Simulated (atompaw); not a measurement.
## Logarithmic derivatives: fermium (Fm), PAW (atompaw)

fermium, PAW, made with atompaw 4.2.0.5 (PBE, scalar-relativistic). Core [Xe] 4f14 5d10, reference 5f12 6s2 6p6 6d0 7s2 7p0. Waves: 6s (bound); 7s (bound); 6p (bound); 7p (bound, empty); 6d (bound, empty); 6d channel at 0.5 Ry; 5f (bound); 5f channel at 0.4 Ry. Local part: bessel scheme, radius 2.10 bohr. Core correction: smooth core density matched at 2.10 bohr. Augmentation charge: sinc compensation charge, radius 2.95 bohr; PAW radius 3.00 bohr; waves and projectors: bloechl.

The phase is arctan(r·u′/u) with u = r·R(r), unwrapped; energies in Ry, scanned from -6 to 5 Ry. A pole is an energy at which the radial function vanishes at the test radius. The pseudo phase is shifted by a multiple of π to meet the all-electron one at the reference energy, and phase errors are pseudo minus all-electron; the curves can meet again beyond the range given. Levels narrower than the energy grid can be missing from the lists of poles.

| channel | radius (bohr) | reference energy (Ry) | poles, all-electron | poles, pseudo | unbroken range about the reference energy with phases within 0.05 rad | phase error 1 Ry above the reference energy (rad) |
| --- | --- | --- | --- | --- | --- | --- |
| s | 3.01 | -0.30 | -4.40, 1.83 | -4.40, 1.77 | below 3.3 | -0.003 |
| p | 3.01 | -0.06 | -1.70, 3.71 | -1.70, 3.62 | the whole range | -0.004 |
| d | 3.01 | -0.04 | 0.89 | 0.89, 1.68 | below 1.4 | -0.002 |
| f | 3.01 | -0.37 | -0.32, 3.79 | -0.32, 4.24 | below 1.6 | +0.000 |

Phases in the d channel:

| E (Ry) | all-electron | pseudo |
| --- | --- | --- |
| -6.00 | 1.434 | 1.433 |
| -5.76 | 1.431 | 1.430 |
| -5.52 | 1.428 | 1.427 |
| -5.28 | 1.425 | 1.424 |
| -5.04 | 1.421 | 1.420 |
| -4.80 | 1.418 | 1.417 |
| -4.56 | 1.413 | 1.412 |
| -4.32 | 1.409 | 1.408 |
| -4.08 | 1.404 | 1.403 |
| -3.84 | 1.399 | 1.397 |
| -3.60 | 1.393 | 1.391 |
| -3.36 | 1.386 | 1.385 |
| -3.12 | 1.379 | 1.377 |
| -2.88 | 1.370 | 1.369 |
| -2.64 | 1.360 | 1.359 |
| -2.40 | 1.349 | 1.347 |
| -2.16 | 1.335 | 1.334 |
| -1.92 | 1.319 | 1.318 |
| -1.68 | 1.299 | 1.297 |
| -1.44 | 1.272 | 1.271 |
| -1.20 | 1.237 | 1.235 |
| -0.96 | 1.185 | 1.183 |
| -0.72 | 1.101 | 1.099 |
| -0.48 | 0.941 | 0.940 |
| -0.24 | 0.547 | 0.547 |
| 0.00 | -0.421 | -0.421 |
| 0.24 | -1.130 | -1.130 |
| 0.48 | -1.390 | -1.390 |
| 0.72 | -1.514 | -1.514 |
| 0.96 | -1.590 | -1.592 |
| 1.20 | -1.647 | -1.656 |
| 1.44 | -1.696 | -1.752 |
| 1.68 | -1.743 | -4.718 |
| 1.92 | -1.796 | -4.840 |
| 2.16 | -1.861 | -4.892 |
| 2.40 | -1.950 | -4.938 |
| 2.64 | -2.091 | -4.990 |
| 2.88 | -2.347 | -5.052 |
| 3.12 | -2.857 | -5.133 |
| 3.36 | -3.571 | -5.249 |
| 3.60 | -4.041 | -5.427 |
| 3.84 | -4.274 | -5.716 |
| 4.08 | -4.402 | -6.159 |
| 4.32 | -4.482 | -6.658 |
| 4.56 | -4.537 | -7.028 |
| 4.80 | -4.577 | -7.256 |

Cost: the atompaw run behind this needed 30 s on one thread (processor not recorded).
